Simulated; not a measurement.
Values are calculated unless marked as measured or tabulated.
All-electron atom: Md VIII in [Rn] 5f8.

Level of theory: scalar-relativistic Kohn-Sham, LDA (Slater exchange, Perdew-Wang correlation), spin-polarised, spherical densities, finite nucleus; open shells are filled with parallel spins first (spin-orbit coupling, left out, can overturn this in heavy ions); Fermi nuclear charge, rms radius 5.89 fm (estimated from 0.836 A^(1/3) + 0.57 fm) (a radial shooting solver on a logarithmic mesh with Libxc functionals).

Energy parts (hartree):
part                       energy
total                 -35579.2700
kinetic                43702.3520
electron-nucleus      -91424.7532
Hartree                12682.7841
exchange-correlation    -539.6529

Orbitals (lengths in bohr, moments of r in powers of bohr):
| orbital | occ. | eigenvalue (hartree) | <r^4> | <r^2> | <1/r> |
|---|---|---|---|---|---|
| 1s down | 1 | -5373.412 | 1.173e-07 | 0.0001990 | 146.6 |
| 1s up | 1 | -5373.412 | 1.173e-07 | 0.0001990 | 146.6 |
| 2s up | 1 | -1046.072 | 0.00001528 | 0.002934 | 34.63 |
| 2s down | 1 | -1046.070 | 0.00001528 | 0.002934 | 34.63 |
| 2p up | 3 | -838.1484 | 0.00001548 | 0.002776 | 27.26 |
| 2p down | 3 | -838.1457 | 0.00001548 | 0.002775 | 27.26 |
| 3s up | 1 | -274.8782 | 0.0005375 | 0.01885 | 12.63 |
| 3s down | 1 | -274.8383 | 0.0005374 | 0.01885 | 12.63 |
| 3p up | 3 | -218.3639 | 0.0006945 | 0.02107 | 10.60 |
| 3p down | 3 | -218.3218 | 0.0006944 | 0.02107 | 10.60 |
| 3d up | 5 | -176.1509 | 0.0005443 | 0.01771 | 9.711 |
| 3d down | 5 | -176.1163 | 0.0005441 | 0.01770 | 9.711 |
| 4s up | 1 | -76.68796 | 0.01037 | 0.08529 | 5.542 |
| 4s down | 1 | -76.65874 | 0.01037 | 0.08529 | 5.542 |
| 4p up | 3 | -58.29112 | 0.01521 | 0.1024 | 4.739 |
| 4p down | 3 | -58.26382 | 0.01519 | 0.1024 | 4.739 |
| 4d up | 5 | -42.21966 | 0.01862 | 0.1106 | 4.272 |
| 4d down | 5 | -42.18943 | 0.01859 | 0.1106 | 4.273 |
| 4f up | 7 | -26.07214 | 0.01863 | 0.1040 | 3.935 |
| 4f down | 7 | -26.03043 | 0.01856 | 0.1039 | 3.935 |
| 5s up | 1 | -20.93327 | 0.1645 | 0.3439 | 2.581 |
| 5s down | 1 | -20.81315 | 0.1634 | 0.3427 | 2.588 |
| 5p up | 3 | -14.96745 | 0.2774 | 0.4432 | 2.191 |
| 5p down | 3 | -14.82277 | 0.2759 | 0.4418 | 2.197 |
| 5d up | 5 | -9.37426 | 0.5021 | 0.5836 | 1.858 |
| 5d down | 5 | -9.21580 | 0.5027 | 0.5831 | 1.862 |
| 6s up | 1 | -6.00971 | 2.972 | 1.464 | 1.169 |
| 6s down | 1 | -5.88792 | 3.065 | 1.485 | 1.158 |
| 6p up | 3 | -4.37704 | 6.020 | 2.076 | 0.9568 |
| 6p down | 3 | -4.28997 | 6.281 | 2.119 | 0.9439 |
| 5f up | 7 | -4.14958 | 1.606 | 0.9784 | 1.412 |
| 5f down | 1 | -3.99742 | 1.695 | 0.9986 | 1.404 |

The highest occupied level is 5f down at -108.78 eV. The density falls to 0.001 e/bohr^3 at r = 2.82 bohr. For comparison, the ionisation energy in NIST's Atomic Spectra Database is 115 eV (theoretical). In exact Kohn-Sham theory the highest level is minus the ionisation energy, but local and semilocal functionals leave it too shallow, through self-interaction and a potential that decays too fast; potentials with the right tail come closer. Spin moment in Bohr magnetons: 6. The spin density at the nucleus is -28.5 e/bohr^3 (1s 0.0, 2s -8.5, 3s -34.8, 4s 24.0, 5s -110.3, 6s 101.1).

Timing: the calculation behind this took 0.3 s (wall time) on one thread (processor not recorded).
